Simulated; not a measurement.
Correlation energies from several functionals, in hartree. Species: C4+ [He]; I2+ [Kr] 4d10 5s2 5p3. All-electron calculation, non-relativistic Kohn-Sham, exchange-only PBE, spin-polarised, spherical densities, point nucleus. Program: a radial shooting solver on a logarithmic mesh with Libxc functionals. Every spin shell is full or empty, so the densities are truly spherical. Functionals are evaluated on that one density, not self-consistently.

[
 {"functional": "PW92", "C4+": "-0.17274", "I2+": "-4.9519"},
 {"functional": "VWN5", "C4+": "-0.17367", "I2+": "-4.9739"},
 {"functional": "Chachiyo", "C4+": "-0.16972", "I2+": "-4.8869"},
 {"functional": "PBE", "C4+": "-0.046819", "I2+": "-2.7603"},
 {"functional": "LYP", "C4+": "-0.050249", "I2+": "-2.6041"},
 {"functional": "PW91", "C4+": "-0.056878", "I2+": "-2.9857"},
 {"functional": "OP (B88)", "C4+": "-0.071544", "I2+": "-2.5251"},
 {"functional": "revTPSS", "C4+": "-0.050082", "I2+": "-2.7928"},
 {"functional": "r2SCAN", "C4+": "-0.042847", "I2+": "-2.7743"},
 {"functional": "B95", "C4+": "-0.063876", "I2+": "-3.3822"},
 {"functional": "Tao-Mo", "C4+": "-0.032510", "I2+": "-2.6682"}
]

Timing: of two timed runs behind this, the shorter took 0.05 s of wall time and the longer 0.18 s, on one thread (processor not recorded).
